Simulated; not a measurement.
Reactions of `N#C[SiH2]CF`.

Computed with an electronic-structure code on PBE0-D4/def2-TZVP structures; ΔE is electronic, products minus reactants. CBS: MP2 limit from def2 TZ/QZ plus the TZ coupled-cluster correction, frozen cores. This one scheme is used for every species. def2 core potentials past Kr. For I, Sn outer-core shells are correlated without core-valence functions, which leaves a few kJ/mol of doubt a bond. One conformer a species, not always the lowest.

Question: Order these by ΔE at CCSD(T)/CBS, lowest first. (Best estimate.)
A. `N#C[SiH2]CF` + `[SnH4]` → `FC[SiH2][SnH3]` + `C#N`
B. `N#C[SiH2]CF` + `[SiH3]S` → `N#CS[SiH3]` + `FC[SiH3]`
C. `N#C[SiH2]CF` + `BO[SiH2]F` → `FC[SiH2][SiH2]F` + `BOC#N`
D. `N#C[SiH2]CF` + HI → `FC[SiH2]I` + `C#N`
E. `N#C[SiH2]CF` + `C[SiH](C)O[SiH3]` → `FC[SiH2]O[SiH3]` + `C[SiH](C)C#N`
F. `N#C[SiH2]CF` + `FC(F)(F)Cl` → `N#C[SiH2]Cl` + `FCC(F)(F)F`

Answer: F (-161.5 kJ/mol), D (-49.1 kJ/mol), E (-6.0 kJ/mol), A (+7.4 kJ/mol), B (+77.1 kJ/mol), C (+261.4 kJ/mol).

Largest T1 diagnostic: 0.016, for `BOC#N`.

Wall-clock times of runs on species here: PBE0-D4/def2-TZVP vibrational analysis (14 runs), 3.6 s to 3.8 min each. They ran on 2 to 4 threads of various AMD EPYC, Arm Neoverse and Intel Xeon processors (where recorded). Some shared hosts; development build.
